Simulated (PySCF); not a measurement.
## Molecular orbitals of BeAt⁺

r²SCAN at R = 2.168 Å; Be def2-TZVP, At def2-TZVP with ECP60; scalar-relativistic core potentials (PySCF 2.14). State: ¹Σ⁺ (singlet), closed shell. Only the outer orbitals are listed, counted within each symmetry, core potentials removing the inner ones.

```json
{"orbital": "5σ", "occ.": "2", "ε (eV)": "-25.65", "on Be (%)": "6", "main shells (%)": "94 At s"}
{"orbital": "6σ", "occ.": "2", "ε (eV)": "-14.91", "on Be (%)": "39", "main shells (%)": "57 At p, 32 Be s"}
{"orbital": "3π", "occ.": "2", "ε (eV)": "-12.51", "on Be (%)": "13", "main shells (%)": "87 At p, 11 Be p"}
{"orbital": "3π", "occ.": "2", "ε (eV)": "-12.51", "on Be (%)": "13", "main shells (%)": "87 At p, 11 Be p"}
{"orbital": "7σ", "occ.": "0", "ε (eV)": "-9.91", "on Be (%)": "89", "main shells (%)": "58 Be s, 30 Be p, 10 At p"}
{"orbital": "4π", "occ.": "0", "ε (eV)": "-7.50", "on Be (%)": "84", "main shells (%)": "84 Be p, 11 At p"}
{"orbital": "4π", "occ.": "0", "ε (eV)": "-7.50", "on Be (%)": "84", "main shells (%)": "84 Be p, 11 At p"}
```

Q: Which are the highest filled and the lowest empty level, where do they sit, and how wide is the gap?

A: Highest filled 3π at -12.51 eV (in %: 87 At p, 11 Be p); lowest empty 7σ at -9.91 eV (in %: 58 Be s, 30 Be p, 10 At p); the gap at r²SCAN is 2.60 eV.

```json
{
  "bond order (Mayer)": "1.91",
  "⟨S²⟩": "0.000",
  "charge on Be (Mulliken, basis-dependent)": "0.57",
  "charge on Be (Löwdin, basis-dependent)": "0.30",
  "dipole moment (positive dipole points towards At; it is taken about the centre of mass and depends on that origin)": "-8.21 D"
}
```

Spin–orbit coupling is left out, which matters for elements this heavy, above all for dissociation energies.
